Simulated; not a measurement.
Problem. Coulomb parameter of the 6d shell of the seaborgium ion Sg3+ in the model configuration [Rn] 5f14 6d2 7s1, as a second difference U = [E(n + 1) + E(n - 1) - 2 E(n)] / (1)^2 with all orbitals relaxed. "Bare": the charge of the atom changes with n. "Screened": the 7s shell takes up the change at fixed total charge, which measures U(6d,6d) + U(7s,7s) - 2 U(6d,7s). Calculated with a radial shooting solver on a logarithmic mesh with Libxc functionals: Dirac Kohn-Sham, BLYP, spin-unpolarised, spherical densities, finite nucleus; open shells are shared between the two j in proportion to 2j + 1; Fermi nuclear charge, rms radius 5.97 fm (estimated from 0.836 A^(1/3) + 0.57 fm). Estimate both.

Solution. U(bare) = 10.784 eV, U(screened by 7s) = 0.464 eV.

Timing: 5 timed runs behind this needed 0.16 to 0.18 s of wall time each (median 0.17 s), on one thread (processor not recorded).
